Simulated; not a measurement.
Si, configuration [Ne] 3s2 3p1 4s1 (not the ground configuration).

Method: scalar-relativistic Kohn-Sham, PW91, spin-polarised, spherical densities, finite nucleus; open shells are filled with parallel spins first; Fermi nuclear charge, rms radius 3.1224 fm; computed with a radial shooting solver on a logarithmic mesh with Libxc functionals.

Energy parts (hartree):
total: -289.81611
kinetic: 290.53799
electron-nucleus: -689.64458
Hartree: 129.94483
exchange-correlation: -20.65434

Orbitals (lengths in bohr, moments of r in powers of bohr; r(max) is where P^2 peaks):
| orbital | occ. | eigenvalue (hartree) | <r> | r(max) | <r^4> |
|---|---|---|---|---|---|
| 1s up | 1 | -65.84422 | 0.1113 | 0.07261 | 0.0007206 |
| 1s down | 1 | -65.84038 | 0.1113 | 0.07261 | 0.0007205 |
| 2s up | 1 | -5.30622 | 0.5680 | 0.4543 | 0.2761 |
| 2s down | 1 | -5.30170 | 0.5679 | 0.4544 | 0.2753 |
| 2p up | 3 | -3.69637 | 0.5372 | 0.3873 | 0.2974 |
| 2p down | 3 | -3.69062 | 0.5370 | 0.3874 | 0.2956 |
| 3s up | 1 | -0.55282 | 2.068 | 1.752 | 40.55 |
| 3s down | 1 | -0.51042 | 2.070 | 1.740 | 41.67 |
| 3p up | 1 | -0.28467 | 2.510 | 2.035 | 101.6 |
| 3p down | 0 | -0.24351 | 2.553 | 2.032 | 109.4 |
| 4s up | 1 | -0.07321 | 6.549 | 5.827 | 3627 |
| 4p up | 0 | -0.03483 | 8.516 | 7.164 | 10720 |
| 3d up | 0 | -0.02504 | 6.705 | 5.613 | 6380 |

The highest occupied level is 4s up at -1.992 eV. The configuration is held as typed, so some empty levels lie below it. Spin moment in Bohr magnetons: 2. The electron density at the nucleus is 1916 e/bohr^3 (large components only).

Timing: the calculation behind this took 0.28 s of wall time on one thread (processor not recorded).
